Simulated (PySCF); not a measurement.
## Identify the compound

An unknown has the formula C5H7FSi. Its calculated NMR data are:

1H NMR (600 MHz, computed): δ 6.97 (m, 1H), 6.44 (m, 1H), 5.07 (m, 1H), 4.86 (m, 1H), 0.36 (d, 3H).

13C{1H} NMR (computed): δ 180.8 (C), 150.8 (CH), 142.8 (CH), 101.9 (CH), -5.9 (CH3).

Computed data (PySCF 2.14): NMR shieldings at PBE0/pcSseg-1/GIAO, geometry from GFN2-xTB. One averaged value for each set of equivalent atoms, in vacuum, a single conformation, no relativistic terms.

δ = σ(ref) − σ, references computed at the same level: 1H (31.72 ppm) and 13C (186.93 ppm) vs TMS.

Task: Which of these isomers gave the spectra?
A. C#C[Si@@H]1CC[C@@H]1F
B. C[Si@H]1C=CC(F)=C1
C. C[Si@H]1C=CC=C1F

Result: B. 

The formula gives 3 degrees of unsaturation (1 ring in the answer). 5 carbon signals for 5 carbons: no two carbons are equivalent. Carbon types of the structure: 1 × C, 3 × CH, 1 × CH3, leaving 1 H on heteroatoms. δC 180.8: fully substituted alkene carbon. δC 150.8, 142.8, 101.9: alkene CH; the olefinic region. δC -5.9: methyl carbon bonded to Si; an electropositive neighbour leaves it electron-rich and shielded. δH 6.97, 6.44, 5.07: hydrogen on an alkene CH; a vinylic proton, deshielded by the sp2 carbon and the C=C anisotropy. δH 0.36: hydrogen on a methyl carbon bonded to Si; an electropositive neighbour shields it, as in TMS itself.

The others: C#C[Si@@H]1CC[C@@H]1F would give 7 signals for carbon-bound and other non-exchanging H, not 5; C[Si@H]1C=CC=C1F has carbons computed at 191.1, 153.7, 129.3, 124.8, -7.0.

Splittings by 19F in the carbon and heteronuclear signals aren't shown, as no couplings were computed. Shifts are as computed. Against solution values, carbons near 30 ppm lie about +3 ppm off and those near 130 ppm about +5 ppm. Of 1211 compounds with measured shifts, 218 miss one by over three times the rms of a fit or turn the order of signals round; such compounds aren't used in these exercises. Multiplicities follow the n + 1 count of equivalent neighbours, as no J values were calculated; m marks all less simple cases, F and P coupling included.

Timing: 3 timed runs behind this (PBE0/pcSseg-1 NMR shielding; inputs of 14 atoms) needed 20 to 47 s of wall time each, on one thread of Arm Neoverse N1 or Arm Neoverse V1. The hosts were shared with other jobs, which can slow a run.
